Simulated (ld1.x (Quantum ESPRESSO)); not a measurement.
# Building the PAW potential for Hf (PBE, scalar-relativistic).

| Property | Result |
| --- | --- |
| Element | hafnium (Hf) |
| Generator | ld1.x (Quantum ESPRESSO) 7.5 |
| Type | PAW |
| Functional | PBE |
| Relativity | scalar-relativistic |
| Frozen core | [Xe] 4f14 |
| Valence charge | 4 |
| Reference configuration | 5d2 6s1.5 6p0.5 |
| Partial waves | 6s (bound): rcut 2.55, rcutus 3.40 bohr; 6s channel at 1.75 Ry: rcut 2.55, rcutus 3.40 bohr; 6p (bound): rcut 3.55, rcutus 4.60 bohr; 6p channel at 4.6 Ry: rcut 3.55, rcutus 4.60 bohr; 5d (bound): rcut 2.45, rcutus 2.90 bohr; 5d channel at 0.25 Ry: rcut 2.45, rcutus 2.90 bohr |
| Local potential | all-electron potential smoothed inside 4.05 bohr (lloc = -1) |
| Core correction | Bessel-smoothed model core, default radius (core density twice the valence density) |
| Augmentation charge | PSQ, inside the norm-conserving radii |

All-electron outer shells of the reference configuration (PBE, scalar-relativistic, ld1.x):

| shell | level (eV) | outermost node (bohr) | outermost maximum (bohr) |
| --- | --- | --- | --- |
| 5p | -36.32 | 0.60 | 1.16 |
| 4f | -17.58 | – | 0.45 |
| 6s | -5.58 | 1.37 | 2.89 |
| 5d | -3.30 | 0.67 | 1.69 |
| 6p | -1.75 | 1.66 | 4.00 |

(1) Estimate the cutoffs (Ry, on a coarse ladder) from which the occupation-weighted sum of valence levels, in a spherical-Bessel basis at the reference potential, stays within 10 and 1 mRy of its value at 400 Ry.

(2) Does the potential have ghost states?

(3) Is the overlap operator S = 1 + Σ q|β⟩⟨β| positive definite (Bessel basis up to 400 Ry)?

(4) Which valence shell sets the plane-wave cutoff?

## Answers

(1) 10 Ry and 12 Ry.

(2) No extra level below or beside the all-electron valence levels (s, p, d, f tested). The logarithmic derivative shows an extra or strongly shifted pseudo pole above the reference energy (p near 1.68 Ry).

(3) Yes: its lowest eigenvalue is 0.25 (p channel).

(4) 5d: its level needs 12 Ry to come within 1 mRy, against 6 Ry for 6s.

Its largest configuration-test error is +0.3 meV (5d2 6s2 6p0). Test run stopped at test 2 of 7 (negative rho).

The calculation behind this took 3.4 s of wall time on one thread (processor not recorded).
